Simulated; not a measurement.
Ba2+, configuration [Kr] 4d10 5s1.75 5p6 4f0.25 (fractional occupations, a model configuration).

Method: scalar-relativistic Kohn-Sham, r2SCAN, spin-unpolarised, spherical densities, finite nucleus; meta-GGA in the generalised Kohn-Sham scheme; Fermi nuclear charge, rms radius 4.8378 fm; computed with a radial shooting solver on a logarithmic mesh with Libxc functionals.

Energy parts (eV):
| part | energy |
|---|---|
| total | -221374.82 |
| kinetic | 233692.91 |
| electron-nucleus | -534968.99 |
| Hartree | 85283.55 |
| exchange-correlation | -5382.29 |

Orbitals (lengths in bohr, moments of r in powers of bohr; <r^-3> diverges for s and p1/2; r(max) is where P^2 peaks):
1s: occ. 2; eigenvalue (eV) -37332.65; <r> 0.02558; r(max) 0.01642; <1/r> 60.69
2s: occ. 2; eigenvalue (eV) -5929.425; <r> 0.1097; r(max) 0.09283; <1/r> 13.97
2p: occ. 6; eigenvalue (eV) -5315.102; <r> 0.09620; <r^-3> 7027; r(max) 0.07464; <1/r> 13.27
3s: occ. 2; eigenvalue (eV) -1268.035; <r> 0.2914; r(max) 0.2659; <1/r> 5.060
3p: occ. 6; eigenvalue (eV) -1069.894; <r> 0.2895; <r^-3> 1388; r(max) 0.2603; <1/r> 4.793
3d: occ. 10; eigenvalue (eV) -782.4625; <r> 0.2665; <r^-3> 189.9; r(max) 0.2154; <1/r> 4.535
4s: occ. 2; eigenvalue (eV) -261.0876; <r> 0.6746; r(max) 0.6253; <1/r> 2.077
4p: occ. 6; eigenvalue (eV) -196.8414; <r> 0.7161; <r^-3> 286.1; r(max) 0.6537; <1/r> 1.914
4d: occ. 10; eigenvalue (eV) -103.2526; <r> 0.8015; <r^-3> 31.68; r(max) 0.6954; <1/r> 1.651
5s: occ. 1.75; eigenvalue (eV) -46.7878; <r> 1.646; r(max) 1.478; <1/r> 0.7976
5p: occ. 6; eigenvalue (eV) -31.3739; <r> 1.897; <r^-3> 38.91; r(max) 1.672; <1/r> 0.6830
4f: occ. 0.25; eigenvalue (eV) -9.3321; <r> 1.488; <r^-3> 2.484; r(max) 0.8237; <1/r> 0.9562

The highest occupied level is 4f at -9.332 eV. The density falls to 0.001 e/bohr^3 at r = 3.75 bohr. The electron density at the nucleus is 3.341e+05 e/bohr^3 (large components only).

Timing: the calculation behind this took 0.14 s (wall time) on one thread (processor not recorded).
